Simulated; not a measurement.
Program: an electronic-structure code.

Input:

```yaml
crystal:
  lattice:
    - [5.727565, 0.0, 0.0]
    - [0.0, 5.727565, 0.0]
    - [0.0, 0.0, 17.075]
  atoms:
    - { symbol: Al, position: [0.25, 0.25, 0.0585652] }
    - { symbol: Al, position: [0.75, 0.25, 0.0585652] }
    - { symbol: Al, position: [0.25, 0.75, 0.0585652] }
    - { symbol: Al, position: [0.75, 0.75, 0.0585652] }
    - { symbol: Al, position: [-0.00262329, 0.00246825, 0.1775277] }
    - { symbol: Al, position: [0.50147275, 0.00239293, 0.17749475] }
    - { symbol: Al, position: [-0.00255426, 0.49835556, 0.17751141] }
    - { symbol: Al, position: [0.50144231, 0.49840594, 0.17751735] }
    - { symbol: Al, position: [0.24885552, 0.25068523, 0.29194198] }
    - { symbol: Al, position: [0.74895915, 0.25076854, 0.29094954] }
    - { symbol: Al, position: [0.2490062, 0.75073513, 0.28629889] }
    - { symbol: Al, position: [0.74900349, 0.75083146, 0.29194257] }
    - { symbol: Al, position: [0.01174933, -0.01216029, 0.40955444] }
    - { symbol: Al, position: [0.48522278, -0.01219043, 0.40949829] }
    - { symbol: Al, position: [0.01172143, 0.51428094, 0.40946623] }
    - { symbol: Al, position: [0.48511974, 0.514492, 0.40944191] }
    - { symbol: Au, position: [0.74808421, 0.25135871, 0.48765024] }
basis:
  ecutwfc: 500.0
kpoints:
  mp_grid: { grid: [4, 4, 1] }
hamiltonian:
  xc: r2scan
scf:
  occupations: { method: gaussian, width: 0.05 }
  lower_state_search: "off"
  max_iter: 83
neb:
  images: 5
  f_tol: 0.05
  initial_path: idpp
  max_iterations: 8
  constraints: [{ sites: [0, 1, 2, 3] }]
  final_atoms:
    - { symbol: Al, position: [0.25, 0.25, 0.0585652] }
    - { symbol: Al, position: [0.75, 0.25, 0.0585652] }
    - { symbol: Al, position: [0.25, 0.75, 0.0585652] }
    - { symbol: Al, position: [0.75, 0.75, 0.0585652] }
    - { symbol: Al, position: [0.00147274, 0.00239293, 0.17749475] }
    - { symbol: Al, position: [0.4973767, 0.00246825, 0.1775277] }
    - { symbol: Al, position: [0.0014423, 0.49840594, 0.17751735] }
    - { symbol: Al, position: [0.49744573, 0.49835556, 0.17751141] }
    - { symbol: Al, position: [0.24895914, 0.25076854, 0.29094954] }
    - { symbol: Al, position: [0.74885551, 0.25068523, 0.29194198] }
    - { symbol: Al, position: [0.24900348, 0.75083146, 0.29194257] }
    - { symbol: Al, position: [0.74900619, 0.75073513, 0.28629889] }
    - { symbol: Al, position: [-0.01477723, -0.01219043, 0.40949829] }
    - { symbol: Al, position: [0.51174932, -0.01216029, 0.40955444] }
    - { symbol: Al, position: [-0.01488027, 0.514492, 0.40944191] }
    - { symbol: Al, position: [0.51172142, 0.51428094, 0.40946623] }
    - { symbol: Au, position: [1.2480842, 0.25135871, 0.48765024] }
  order_check: false
  spring: -5.0
```

Launched with:

```bash
$ dft run input.yaml --threads 4 --pin off --max-ram 10240MiB --backend cpu --events-out ev --progress --plain --runs-dir out
```

Task: Does this input run?

Result: The input was rejected before any iteration.

```
Error: invalid value for `neb.spring`: must be finite and > 0; got -5 eV/Å²
```

Timing: the r2SCAN path search behind this (17 atoms in its input) lasted 0.03 s of wall time on 4 threads of Arm Neoverse N1. The host was shared, and the program was a development build.
